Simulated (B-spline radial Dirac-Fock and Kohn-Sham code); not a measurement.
# Elastic and transport cross sections of meitnerium for electrons

Method: relativistic (Dirac) partial waves in the static field of the Dirac-Fock atom with Furness-McCarthy exchange, without polarisation or absorption potentials. Computed with an atomic code on a B-spline grid. σ_tr1 and σ_tr2 weight the cross section with 1 − P₁ and 1 − P₂ of cos θ; "backward" is the share scattered beyond 90°.

```
energy (eV)  σ (a₀²)  σ_tr1 (a₀²)  σ_tr2 (a₀²)  σ/σ_tr1  backward (%)
      20000     2.77       0.0909        0.150     30.5          0.87
      25300     2.43       0.0651        0.111     37.4          0.69
      29600     2.23       0.0521       0.0910     42.8          0.60
      30000     2.21       0.0511       0.0894     43.3          0.59
      35000        ?            ?            ?        ?             ?
      41300     1.85       0.0322       0.0586     57.3          0.44
      50000     1.66       0.0245       0.0454     67.8          0.37
      63900     1.44       0.0172       0.0326     84.2          0.29
      79900     1.27       0.0124       0.0241      103          0.23
     100000     1.13      0.00897       0.0178      126          0.18
     110000     1.07      0.00782       0.0156      137          0.16
     119000     1.03      0.00698       0.0140      147          0.15
     200000    0.796      0.00331      0.00695      241         0.082
     300000    0.672      0.00185      0.00402      362         0.050
```

Q: Fill in the row for 35 keV.

A: σ = 2.03 a₀², σ_tr1 = 0.0409 a₀², σ_tr2 = 0.0730 a₀², σ/σ_tr1 = 49.6, backward 0.51 %. The ratio σ/σ_tr1 is roughly the number of elastic collisions that randomise the direction.
